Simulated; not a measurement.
Consider the cleavage of the Si–B bond: `C[SiH2]B(O)Cl` + `[SiH3][TeH]` → `C[SiH2][Te][SiH3]` + `OBCl`.

Program: an electronic-structure code. Geometries: PBE0-D4/def2-TZVP. ΔE: electronic, gas phase. CCSD(T)/CBS is the MP2 limit (def2-TZVPP, def2-QZVPP) plus CCSD(T) − MP2 in def2-TZVPP, frozen cores. This one scheme is used for every species. Functionals use def2-TZVPP. def2 core potentials past Kr. For Te outer-core shells are correlated without core-valence functions, which leaves a few kJ/mol of doubt a bond. One conformer a species, not always the lowest.

CCSD(T)/CBS gives -96.8 kJ/mol.

Question: Another level gave -92.1 kJ/mol. Which?
A. B2PLYP/def2-TZVPP
B. PBE/def2-TZVPP
C. MP2/def2-TZVPP
D. SCS-MP2/def2-TZVPP

Answer: A. B2PLYP -92.1, SCS-MP2/def2-TZVPP -99.2, PBE -83.5, MP2/def2-TZVPP -105.0 kJ/mol.

Largest T1 diagnostic among the species: 0.013.

The D4 term adds −6.0 kJ/mol with B3LYP and −3.3 kJ/mol with PBE0; it sums over pairs of atoms, weighted by their polarisabilities, and B3LYP, whose exchange is more repulsive, gets the larger term. From PBE to PBE0 (25 % exact exchange), in def2-TZVPP and without D4, ΔE moves by −5.3 kJ/mol.

B3LYP here is the variant with VWN-RPA as its local correlation; programs differ in this.

CCSD(T)/CBS has its own doubt, a few kJ/mol and more with outer-core shells, so smaller differences from it don't rank the levels.

Wall-clock times of runs on species here (5 to 12 atoms): PBE0-D4/def2-TZVPP single point (4 runs), 0.95 to 3.6 s each on 2 to 4 threads; CCSD(T)/def2-QZVPP single point, 4.8 min on 2 threads. The processor was Arm Neoverse V2 (where recorded). Some hosts were shared, and the program was a development build.
